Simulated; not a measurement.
Reactions of `CCO[SiH](C)F`.

Isolated molecules relaxed with PBE0-D4/def2-TZVP; ΔE leaves out vibrations. CCSD(T)/CBS adds triple-zeta CCSD(T) − MP2 to the extrapolated MP2 energy (def2 sets, frozen cores). This one scheme is used for every species. Functionals use def2-TZVPP. B3LYP here is the variant with VWN-RPA as its local correlation; programs differ in this. Open shells (•) are unrestricted, without spin–orbit coupling. Each species was taken in one conformer, which may not be the lowest.

```tsv
reaction	B3LYP-D4 (kcal/mol)
`CCO[SiH](C)F` + `BO` → `BO[SiH](C)F` + `CCO`	2.6
`CCO[SiH](C)F` → `CCOC` + `F[SiH]`	95.1
`CCO[SiH](C)F` + H₂ → `CCO[SiH2]C` + H–F	34.3
`CCO[SiH](C)F` + `[OH][AlH2]` → `C[SiH](F)[O][AlH2]` + `CCO`	-5.2
`CCO[SiH](C)F` + `C=C=C` → `C=C=C[SiH](C)F` + `CCO`	23.0
`CCO[SiH](C)F` + `O=C=NB(F)F` → `C[SiH](F)N=C=O` + `CCOB(F)F`	-6.7
`CCO[SiH](C)F` → `CC[O]`• + `C[SiH]F`•	119.1
`CCO[SiH](C)F` + `C=CCCCC` → `C=CCCCCCC` + `C[SiH](O)F`	-7.2
```

Q: Give the CCSD(T)/CBS values in the same order. (Estimate.)

A: The calculation gave: 2.1, 98.1, 33.5, -5.4, 22.6, -7.4, 128.5, -10.0 kcal/mol.

Largest T1 diagnostic: 0.018, for `CC[O]`•.

Wall-clock times of runs on species here: PBE0-D4/def2-TZVP vibrational analysis (14 runs), 0.15 s to 5.2 min each. They ran on 2 to 4 threads of various Arm Neoverse processors (where recorded). Some shared hosts; development build.
